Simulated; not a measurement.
Al(SeMe2)Me3 (C5H15AlSe) was relaxed with PBE-D4 (def2-SVP) in these states: charge +1 doublet, neutral singlet. The geometries follow in no particular order.

A:

Cartesian coordinates in Å:
```
Al -0.765 0.509 -0.386
Se 1.566 -0.501 -0.613
C 1.112 -2.408 -0.483
C 2.358 -0.232 1.164
H 0.495 -2.603 0.413
H 2.059 -2.976 -0.443
H 0.557 -2.666 -1.403
H 1.667 -0.572 1.955
H 3.307 -0.798 1.197
H 2.568 0.849 1.265
C -1.098 0.812 1.626
H -2.087 1.298 1.715
H -0.304 1.372 2.148
H -1.131 -0.264 1.913
C -1.926 -0.540 -1.541
H -2.930 -0.070 -1.616
H -2.082 -1.571 -1.156
H -1.534 -0.633 -2.576
C -0.482 2.551 -0.718
H -1.469 3.032 -0.592
H -0.187 2.420 -1.783
H 0.306 2.993 -0.086
```

B:

| atom | x (Å) | y (Å) | z (Å) |
| --- | --- | --- | --- |
| Al1 | -0.864 | 0.020 | 0.716 |
| Se2 | 1.454 | 0.914 | -0.211 |
| C3 | 0.992 | 1.096 | -2.107 |
| C4 | 2.406 | -0.794 | -0.328 |
| H5 | 0.442 | 0.196 | -2.441 |
| H6 | 1.910 | 1.251 | -2.702 |
| H7 | 0.336 | 1.983 | -2.187 |
| H8 | 1.741 | -1.561 | -0.765 |
| H9 | 3.324 | -0.669 | -0.932 |
| H10 | 2.670 | -1.077 | 0.708 |
| C11 | -1.367 | -1.300 | -0.694 |
| H12 | -2.276 | -1.852 | -0.361 |
| H13 | -0.601 | -2.082 | -0.891 |
| H14 | -1.634 | -0.837 | -1.669 |
| C15 | -1.855 | 1.747 | 0.735 |
| H16 | -2.893 | 1.586 | 1.104 |
| H17 | -1.956 | 2.208 | -0.271 |
| H18 | -1.399 | 2.506 | 1.407 |
| C19 | -0.196 | -0.713 | 2.444 |
| H20 | -1.052 | -1.086 | 3.050 |
| H21 | 0.322 | 0.043 | 3.073 |
| H22 | 0.493 | -1.577 | 2.323 |

Problem. Judge from the bond lengths which geometry belongs to which state (an estimate).

Solution. A is the charge +1 doublet (Al1–Se2 2.551 Å, Al1–C19 2.087 Å, Al1–C11 2.062 Å); B is the neutral singlet (Al1–Se2 2.652 Å, Al1–C19 1.992 Å, Al1–C11 1.996 Å).

Run times: of two timed runs behind this (PBE-D4/def2-SVP relaxation; inputs of 22 atoms), the shorter needed 39 s of wall time and the longer 72 s, on one NVIDIA H100 GPU, with 2 threads of AMD EPYC 7R13. Launch command: `dft run in.yaml --threads 2 --pin off --events-out ev --progress --plain --max-ram 32768MiB --backend cuda --devices 0, --max-vram 18GiB`. The hosts and some GPUs were shared with other jobs. The program was a development build.
